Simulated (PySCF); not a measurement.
A PySCF script (with the pyscf-properties extension) for the NMR shieldings of `CBOC1=CC[Se]C1`, C$_{5}$H$_{9}$BOSe, on a GFN2-xTB geometry:

```python
import basis_set_exchange as bse
import numpy as np
from pyscf import gto, dft
from pyscf.prop import nmr

atoms = """
C     3.192059   -0.567754   -0.142425
B     1.708938   -0.180946   -0.529404
O     0.753818   -0.403036    0.381093
C    -0.561897   -0.076344    0.274868
C    -1.044154    1.077908   -0.165393
C    -2.515967    1.292950   -0.170068
Se   -3.312201   -0.402619    0.473512
C    -1.510922   -1.130554    0.768828
H     3.261110   -1.049300    0.828437
H     3.632286   -1.232268   -0.882496
H     3.820080    0.321029   -0.118802
H     1.442578    0.274409   -1.587890
H    -0.407415    1.876293   -0.511957
H    -2.817296    2.104121    0.497120
H    -2.897079    1.504671   -1.171489
H    -1.358554   -1.332255    1.831567
H    -1.392383   -2.064277    0.214590
"""
names = dict.fromkeys(["C", "B", "O", "Se", "H"], "pcSseg-1")
basis = {el: gto.basis.parse(bse.get_basis(n, elements=[el], fmt="nwchem")) for el, n in names.items()}
mol = gto.M(atom=atoms, basis=basis, charge=0, verbose=0)
mf = dft.RKS(mol, xc="PBE0")
mf.grids.level = 2
mf.grids.alignment = dft.numint.BLKSIZE   # the property module wants whole blocks of grid points
mf.conv_tol = 1e-9
mf.kernel()

calc = nmr.RKS(mf)   # GIAO
C = mf.mo_coeff
Co = C[:, mf.mo_occ > 0]
resp = mf.gen_response(singlet=True, hermi=2)
def vind(x):   # induced exchange potential for any number of trial vectors
    d = np.einsum("pi,xij,qj->xpq", C, 2 * x.reshape(-1, C.shape[1], Co.shape[1]), Co, optimize=True)
    return np.einsum("xpq,pi,qj->xij", resp(d - d.transpose(0, 2, 1)), C, Co, optimize=True).ravel()
mo1, _ = nmr.rhf.solve_mo1(calc, with_cphf=vind)
sigma = calc.kernel(mo1)
for i, s in enumerate(sigma):   # ppm
    print("%2d %-2s %9.2f" % (i, mol.atom_pure_symbol(i), np.trace(s) / 3))
```

Problem. Give the expected output.

Solution. 
```
 0 C     178.24
 1 B      51.65
 2 O      81.35
 3 C      22.25
 4 C      74.28
 5 C     150.35
 6 Se   1623.18
 7 C     147.09
 8 H      31.19
 9 H      31.09
10 H      31.29
11 H      26.09
12 H      26.48
13 H      27.74
14 H      27.97
15 H      27.56
16 H      28.06
```

These numbers come from an equivalent density-fitted implementation of the same equations, which agrees with the script to about 0.01 ppm for H and up to a few tenths of a ppm for heavy atoms, so last digits may differ.

Relativistic effects, spin–orbit coupling among them, are left out; they matter for Se and for the light atoms bonded to it.

Size and cost of the density-fitted run: 205 basis functions, 34 s wall time on 1 thread of an Arm Neoverse V2, shared host; peak memory 0.85 GiB.
